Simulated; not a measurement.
Program: an electronic-structure code.

The input (input.yaml):

```yaml
crystal:
  periodic: [false, false, false]
  atoms:
    - { symbol: Si, position_ang: [-0.6674, 0.4023, -0.9444] }
    - { symbol: C, position_ang: [0.9436, -1.0258, -0.6328] }
    - { symbol: H, position_ang: [-1.4062, 0.7302, -2.1824] }
    - { symbol: H, position_ang: [-1.6253, -0.6286, -0.4469] }
    - { symbol: H, position_ang: [0.3916, 1.45, -1.1131] }
    - { symbol: H, position_ang: [-0.3678, 0.7285, 1.4818] }
    - { symbol: O, position_ang: [-1.2202, 1.3775, 0.7906] }
    - { symbol: H, position_ang: [0.6888, -0.4825, 0.6304] }
    - { symbol: O, position_ang: [0.5366, -0.0968, 1.8388] }
    - { symbol: H, position_ang: [1.9923, -0.7397, -0.5431] }
    - { symbol: H, position_ang: [0.7934, -2.0322, -0.2348] }
    - { symbol: H, position_ang: [0.8192, -1.172, -1.7063] }
    - { symbol: H, position_ang: [-0.9373, 2.2888, 0.7811] }
    - { symbol: H, position_ang: [0.0587, -0.7997, 2.281] }
magnetization:
  spin_polarized: true
basis:
  gaussian: { orbitals: STO-3G }
hamiltonian:
  xc: pbe0
md:
  timestep: 0.5
  n_steps: 25
  ensemble: NVE
  temperature: 300.0
  initial_velocities: maxwell_boltzmann
  seed: 929788
```

Run as:

```bash
$ dft run input.yaml --threads 1 --pin off --max-ram 2048MiB --backend cpu --events-out ev --progress --plain --runs-dir out
```

Task: What happens when this is run?

Result: The input was rejected before any iteration.

```
Error: YAML parse error: error: line 27 column 13: unknown variant `NVE`, expected one of nve, nve_milne, nvt_langevin, nvt_nose_hoover, npt_langevin
  --> <input>:27:13
   |
25 |   timestep: 0.5
26 |   n_steps: 25
27 |   ensemble: NVE
   |             ^ unknown variant `NVE`, expected one of nve, nve_milne, nvt_langevin, nvt_nose_hoover, npt_langevin
28 |   temperature: 300.0
29 |   initial_velocities: maxwell_boltzmann
```

Timing: the PBE0/STO-3G dynamics run behind this (14 atoms in its input) lasted 0.04 s of wall time on one thread of Intel Xeon at 2.5 GHz (Skylake/Cascade Lake). The host was shared, so the time is rough. The program was a development build.
